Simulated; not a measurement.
Kinetic energies: the exact non-interacting value of the Kohn-Sham orbitals and orbital-free approximations, in hartree. Species: Be [He] 2s2; Rb [Kr] 5s1. All-electron calculation, non-relativistic Kohn-Sham, exchange-only LDA, spin-polarised, spherical densities, point nucleus. Program: a radial shooting solver on a logarithmic mesh with Libxc functionals. Every spin shell is full or empty, so the densities are truly spherical. Functionals are evaluated on that one density, not self-consistently.

functional	Be	Rb
exact	14.2233	2932.98
Thomas-Fermi	12.766	2762.3
von Weizsacker	13.307	1345.5
TF + vW	26.073	4107.8
TF + vW/9	14.245	2911.8
TF + vW/5	15.428	3031.4
LC94	14.240	2934.1
APBEK	14.241	2936.3
Thakkar	14.274	2918.6
LKT	21.948	3563.8
DePristo-Kress	14.030	2930.7
Ernzerhof	14.543	2921.6

Time and hardware: of two timed runs behind this, the shorter needed 0.07 s of wall time and the longer 0.17 s, on one thread (processor not recorded).
